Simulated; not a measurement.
`C[SiH]([AlH2])[GaH2]` + `O[SiH2][AlH2]` → `[AlH2][O][SiH2][AlH2]` + `C[SiH2][GaH2]` at 600 K and 1 bar (cleavage of the Al–Si bond).

Calculated with an electronic-structure code (gas phase, PBE0-D4/def2-TZVP geometries, no zero-point term in ΔE). CCSD(T)/CBS is the MP2 limit (def2-TZVPP, def2-QZVPP) plus CCSD(T) − MP2 in def2-TZVPP, frozen cores. For Ga outer-core shells are correlated without core-valence functions, which leaves a few kJ/mol of doubt a bond. Scalar relativity is left out up to krypton. One conformer a species, not always the lowest.

```tsv
species	CCSD(T)/CBS energy (Eh)	H − E (kJ/mol)	S (J/(mol·K))
`C[SiH]([AlH2])[GaH2]`	-2497.87188	268.8	526.9
`O[SiH2][AlH2]`	-609.28590	169.1	403.1
`[AlH2][O][SiH2][AlH2]`	-851.94680	197.3	504.0
`C[SiH2][GaH2]`	-2255.26778	233.9	434.2
```

H − E and S are ideal-gas, rigid-rotor, harmonic terms from PBE0-D4/def2-TZVP, for one conformer and one mirror image of each species. 1 Eh = 2625.50 kJ/mol, R = 8.31446 J/(mol·K).

Q: By hand: ΔE, ΔH, ΔS and ΔG.

A: ΔE = (-851.94680) + (-2255.26778) − (-2497.87188) − (-609.28590) = -0.05680 Eh = -149.1 kJ/mol. Δ(H − E) = 197.3 + 233.9 − 268.8 − 169.1 = -6.7, so ΔH = -155.8 kJ/mol. ΔS = 504.0 + 434.2 − 526.9 − 403.1 = 8.2 J/(mol·K). ΔG = -155.8 − 600 × (8.2)/1000 = -160.7 kJ/mol.

Q: By hand: the equilibrium constant, and the temperature at which ΔG would vanish if ΔH and ΔS stayed fixed.

A: log₁₀ K = −ΔG/(RT ln 10) = 14.0. ΔH and −TΔS have one sign here, so there is no such temperature.

The number of gas molecules stays the same, so ΔS is small and ΔH decides. A doubt of 5 kJ/mol in ΔE shifts log₁₀ K by 0.4 here. Other conformers and mirror images would add mixing entropy, several J/(mol·K) or more a flexible species. Modes under 60 cm⁻¹, often nearly free rotors, make the harmonic entropy too high. These are equilibria of isolated gas molecules and say nothing of rates. Largest T1 diagnostic: 0.013 (customary marks: 0.02 for closed shells, 0.045 for open ones).

ΔS is within the doubt of such terms, so its sign, and with it that verdict, could turn.

Wall-clock times of runs on species here (8 to 12 atoms): PBE0-D4/def2-TZVPP single point (4 runs), 3.8 to 4.5 s each; MP2/def2-QZVPP single point (4 runs), 21 to 33 s each; PBE0-D4/def2-TZVP relaxation (4 runs), 29 s to 2.5 min each; CCSD(T)/def2-TZVPP single point (4 runs), 46 s to 6.9 min each; PBE0-D4/def2-TZVP vibrational analysis (4 runs), 1.9 to 3.1 min each. They ran on 2 to 4 threads of various Arm Neoverse processors. The hosts were shared, and the program was a development build.
